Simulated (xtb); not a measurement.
xtb input (GFN1-xTB):

```bash
xtb mol.xyz --gfn 1 --sp --chrg -1 --uhf 0
```
mol.xyz:
```
9

C     -1.80766745    -0.12541184     0.05783242
C     -0.64325662    -1.09471643     0.03534137
C      0.66971766    -0.81910144    -0.00925837
C      1.11178125     0.50812232    -0.04162774
N      1.62036726     1.56467281    -0.07225544
H     -1.45419284     0.90727546     0.03235136
H     -2.48054554    -0.27739282    -0.79844251
H     -2.42606234    -0.25270018     0.95808535
H     -0.96521916    -2.14324777     0.06006774
```

End of the output:

```
         :::::::::::::::::::::::::::::::::::::::::::::::::::::
         ::                     SUMMARY                     ::
         :::::::::::::::::::::::::::::::::::::::::::::::::::::
         :: total energy             -13.919954457991 Eh    ::
         :: gradient norm              0.033578094521 Eh/a0 ::
         :: HOMO-LUMO gap              2.574407429299 eV    ::
         ::.................................................::
         :: SCC energy               -14.148124376288 Eh    ::
         :: -> electrostatic           0.137327734887 Eh    ::
         :: repulsion energy           0.230934269583 Eh    ::
         :: dispersion energy         -0.002764351286 Eh    ::
         :: halogen bond corr.         0.000000000000 Eh    ::
         :: add. restraining           0.000000000000 Eh    ::
         :: total charge              -1.000000000000 e     ::
         :::::::::::::::::::::::::::::::::::::::::::::::::::::

           -------------------------------------------------
          |                Property Printout                |
           -------------------------------------------------

    * Orbital Energies and Occupations

         #    Occupation            Energy/Eh            Energy/eV
      -------------------------------------------------------------
         1        2.0000           -0.4967628             -13.5176
         2        2.0000           -0.4563419             -12.4177
         3        2.0000           -0.4047875             -11.0148
         4        2.0000           -0.3778041             -10.2806
         5        2.0000           -0.3491142              -9.4999
         6        2.0000           -0.3431784              -9.3384
         7        2.0000           -0.3179163              -8.6509
         8        2.0000           -0.2885002              -7.8505
         9        2.0000           -0.2606239              -7.0919
        10        2.0000           -0.2560858              -6.9684
        11        2.0000           -0.2306027              -6.2750
        12        2.0000           -0.1927192              -5.2442
        13        2.0000           -0.1408171              -3.8318 (HOMO)
        14                         -0.0462094              -1.2574 (LUMO)
        15                          0.0339484               0.9238
        16                          0.0422690               1.1502
Note: The following floating-point exceptions are signalling: IEEE_DENORMAL
normal termination of xtb
        17                          0.0887651               2.4154
        18                          0.0997839               2.7153
        19                          0.1031799               2.8077
        20                          0.1269932               3.4557
        21                          0.3308554               9.0030
        22                          0.4057812              11.0419
        23                          0.4201318              11.4324
        24                          0.4292955              11.6817
       ...                                ...                  ...
        28                          1.4484163              39.4134
      -------------------------------------------------------------
                  HL-Gap            0.0946077 Eh            2.5744 eV
             Fermi-level           -0.0935132 Eh           -2.5446 eV

  Mulliken/CM5 charges         n(s)   n(p)   n(d)
     1C    -0.09109 -0.23498   1.007  3.084  0.000
     2C    -0.02667 -0.08313   1.042  2.985  0.000
     3C    -0.43881 -0.44032   1.281  3.157  0.000
     4C     0.20416  0.31581   1.089  2.707  0.000
     5N    -0.55953 -0.67776   1.695  3.865  0.000
     6H     0.01306  0.06690   0.987  0.000  0.000
     7H    -0.02003  0.03018   1.020  0.000  0.000
     8H    -0.02003  0.03018   1.020  0.000  0.000
     9H    -0.06106 -0.00687   1.061  0.000  0.000

Wiberg/Mayer (AO) data.
largest (>0.10) Wiberg bond orders for each atom

 ---------------------------------------------------------------------------
     #   Z sym  total        # sym  WBO       # sym  WBO       # sym  WBO
 ---------------------------------------------------------------------------
     1   6 C    3.984 --     2 C    0.989     6 H    0.985     7 H    0.980
                             8 H    0.980
     2   6 C    3.974 --     3 C    1.848     1 C    0.989     9 H    0.972
                             5 N    0.138
     3   6 C    3.410 --     2 C    1.848     4 C    1.306     5 N    0.158
     4   6 C    3.936 --     5 N    2.581     3 C    1.306
     5   7 N    2.897 --     4 C    2.581     3 C    0.158     2 C    0.138
     6   1 H    1.017 --     1 C    0.985
     7   1 H    1.017 --     1 C    0.980
     8   1 H    1.017 --     1 C    0.980
     9   1 H    1.032 --     2 C    0.972
 ---------------------------------------------------------------------------

Topologies differ in total number of bonds
Writing topology from bond orders to xtbtopo.mol

 dipole moment from electron density (au)
     X       Y       Z
  -1.9716  -0.3868   0.0666  total (Debye):    5.110

           -------------------------------------------------
          | TOTAL ENERGY              -13.919954457991 Eh   |
          | GRADIENT NORM               0.033578094521 Eh/α |
          | HOMO-LUMO GAP               2.574407429299 eV   |
           -------------------------------------------------

------------------------------------------------------------------------
------------------------------------------------------------------------
 total:
 SCF:
```

It need not be the lowest isomer of its formula. Whether it binds its extra electron was not tested at this geometry.
